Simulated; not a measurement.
Mt, 109 electrons, occupied as [Rn] 5f14 6d7 7s2 (a chosen configuration; the ground configuration is not known). Method: scalar-relativistic Kohn-Sham, SOGGA, spin-polarised, spherical densities, point nucleus; open shells are filled with parallel spins first (spin-orbit coupling, left out, can overturn this in heavy ions); computed with a radial shooting solver on a logarithmic mesh with Libxc functionals.

Normalised radial functions P(r) = r R(r), r in bohr:

r	6p down	7s down	6d down
0.000631	0.0026	0.0355	0.0000
0.001012	0.0053	0.0445	0.0000
0.001622	0.0108	0.0534	0.0001
0.002579	0.0216	0.0597	0.0002
0.004135	0.0425	0.0584	0.0008
0.00663	0.0802	0.0412	0.0027
0.01054	0.1377	0.0018	0.0085
0.0169	0.2029	-0.0549	0.0252
0.0271	0.2103	-0.0856	0.0658
0.04345	0.0484	-0.0202	0.1370
0.0691	-0.2389	0.1049	0.1848
0.1108	-0.1966	0.0463	0.0597
0.1776	0.3376	-0.1595	-0.2160
0.2825	0.1114	0.0587	-0.1099
0.4528	-0.5883	0.1683	0.3475
0.726	0.3349	-0.3073	0.0548
1.164	1.0726	-0.0184	-0.6510
1.851	0.5246	0.6207	-0.7351
2.968	0.0788	0.5998	-0.4056
4.758	0.0028	0.2265	-0.1281
7.567	0.0000	0.0338	-0.0213

6p down: eigenvalue -49.726 eV, 4 radial nodes at r = 0.0471, 0.133, 0.299, 0.647 bohr, <r> = 1.26 bohr, 90 % of the charge inside 1.80 bohr. 7s down: eigenvalue -7.428 eV, 6 radial nodes at r = 0.0107, 0.0468, 0.122, 0.263, 0.538, 1.18 bohr, <r> = 2.72 bohr, 90 % of the charge inside 4.03 bohr. 6d down: eigenvalue -4.885 eV, 3 radial nodes at r = 0.123, 0.315, 0.752 bohr, <r> = 2.02 bohr, 90 % of the charge inside 3.16 bohr.

Cost: the calculation behind this took 0.44 s of wall time on one thread (processor not recorded).
